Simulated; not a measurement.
`CCCF` and `FCC[SiH3]` differ in one atom or group.

PBE0-D4/def2-TZVP geometries, multiplicity 1. Each molecule was computed in one conformer, which needn't be the lowest.

```tsv
property	`CCCF`
LUMO energy (B3LYP/def2-TZVPP) / eV	0.96
HOMO–LUMO gap (B3LYP/def2-TZVPP) / eV	10.01
HOMO–LUMO gap (PBE0/def2-TZVPP) / eV	10.58
LUMO energy (PBE0/def2-TZVPP) / eV	1.32
size of the dipole moment (PBE/def2-TZVPP) / D	1.69
HOMO energy (B3LYP/def2-TZVPP) / eV	-9.05
```

Give the same properties after the change, and the shifts. (Estimate.)

The program gave:
```csv
property,`FCC[SiH3]`,shift
LUMO energy (B3LYP/def2-TZVPP) / eV,0.43,-0.53
HOMO–LUMO gap (B3LYP/def2-TZVPP) / eV,9.06,-0.95
HOMO–LUMO gap (PBE0/def2-TZVPP) / eV,9.52,-1.06
LUMO energy (PBE0/def2-TZVPP) / eV,0.69,-0.63
size of the dipole moment (PBE/def2-TZVPP) / D,1.92,0.23
HOMO energy (B3LYP/def2-TZVPP) / eV,-8.64,0.41
```

With PBE0 the HOMO rises by 0.43 eV and the LUMO falls by 0.63 eV, so the gap narrows by about 1.06 eV. PBE moves the HOMO by 0.17 eV and ωB97M-V by 0.55 eV. Dipoles are sizes alone; their direction can turn.

B3LYP here is the variant with VWN-RPA as its local correlation; programs differ in this.

Positive LUMOs are unbound, so they and the gaps depend on the basis.

Wall-clock times of runs on species here (11 atoms): PBE0-D4/def2-TZVPP single point (2 runs), 1.7 to 4.1 s each; PBE0-D4/def2-TZVP vibrational analysis (2 runs), 71 s to 3.3 min each. They ran on 2 to 4 threads of Arm Neoverse V1 or Intel Xeon Platinum 8175M. The hosts were shared, and the program was a development build.
